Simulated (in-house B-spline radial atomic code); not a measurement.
Orbital energies and mean radii along the 88-electron series, configuration 1s2 2s2 2p6 3s2 3p6 3d10 4s2 4p6 4d10 4f14 5s2 5p6 5d10 5f5/2(6) 6s2 6p1/2(2). The effective charge is n√(-2ε), a non-relativistic measure. Computed with a B-spline radial code for spherical atoms: Dirac-Hartree-Fock, jj configuration that fills j = l - 1/2 first, finite nuclei.

```tsv
ion	Z	energy of 6p1/2 (Eh)	mean radius of 6p1/2 (bohr)	energy of 5d5/2 (Eh)	mean radius of 5d5/2 (bohr)	energy of 5p1/2 (Eh)	mean radius of 5p1/2 (bohr)	energy of 5f5/2 (Eh)	mean radius of 5f5/2 (bohr)	effective charge of 6p1/2
Bk9+	97	-5.7927	1.3295	-9.5683	0.7888	-17.532	0.62578	-5.1036	1.0026	20.422
Cf10+	98	?	?	?	?	?	?	?	?	?
Es11+	99	?	?	?	?	?	?	?	?	?
Fm12+	100	-8.3187	1.193	-12.971	0.7333	-22.214	0.58524	-7.9444	0.87872	24.473
Md13+	101	-9.2442	1.1539	-14.202	0.71652	-23.909	0.57261	-8.9893	0.84598	25.799
```

Problem. Fill in the row of Cf10+.

Solution. energy of 6p1/2 (Eh): -6.5926; mean radius of 6p1/2 (bohr): 1.2804; energy of 5d5/2 (Eh): -10.653; mean radius of 5d5/2 (bohr): 0.76939; energy of 5p1/2 (Eh): -19.025; mean radius of 5p1/2 (bohr): 0.61181; energy of 5f5/2 (Eh): -6.0003; mean radius of 5f5/2 (bohr): 0.95603; effective charge of 6p1/2: 21.787.

Problem. Fill in the row of Es11+.

Solution. energy of 6p1/2 (Eh): -7.4347; mean radius of 6p1/2 (bohr): 1.235; energy of 5d5/2 (Eh): -11.788; mean radius of 5d5/2 (bohr): 0.75091; energy of 5p1/2 (Eh): -20.586; mean radius of 5p1/2 (bohr): 0.5983; energy of 5f5/2 (Eh): -6.9477; mean radius of 5f5/2 (bohr): 0.91513; effective charge of 6p1/2: 23.137.

Problem. How does the screening of 6p1/2 change?

Solution. Z less the effective charge goes from 76.58 at Z = 97 to 75.20 at Z = 101.

Cost: 5 timed runs behind this took 1.1 to 1.7 s of wall time each (median 1.6 s), on one thread (processor not recorded).
